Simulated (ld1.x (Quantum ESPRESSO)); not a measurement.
Pseudopotential generation for americium (Am): TM semilocal, PBE, scalar-relativistic.

ld1.x (Quantum ESPRESSO) 7.5 input, shortened:

```
&input
   title='Am', zed=95., rel=1, dft='PBE', iswitch=3,
   config='[Rn] 5f7 6d0.5 7s1.5 7p0'
 /
 &inputp
   pseudotype=1, tm=.true., lloc=2,
   nlcc=.false.
 /
4
7S  1  0   1.50   0.00  3.10  3.10  0.0
6P  2  1   6.00   0.00  2.45  2.45  0.0
5F  4  3   7.00   0.00  1.25  1.25  0.0
6D  3  2   0.50   0.00  3.75  3.75  0.0
 &test
   configts(1)='5f7 6p6 6d0.5 7s1.5 7p0'
 /
```

* Cutoffs needed: 140 Ry and 160 Ry (the cutoffs (Ry, on a coarse ladder) from which the occupation-weighted sum of valence levels, in a spherical-Bessel basis at the reference potential, stays within 10 and 1 mRy of its value at 400 Ry)
* Ghost test: no extra level below or beside the all-electron valence levels (s, p, f, d tested); the semilocal form is local in each channel, so this says nothing of the separable form that plane-wave codes build from it (spherical-Bessel basis up to 400 Ry, 20 bohr box)
* Configuration tests: 1 of 7 tests not solved or not reliable; not counted: 5f7 6p6 6d0 7s1 7p1 (an occupied level unbound or not found, printed error -8.0 eV)

Cost: the run behind this needed 7.9 s on one thread (processor not recorded).
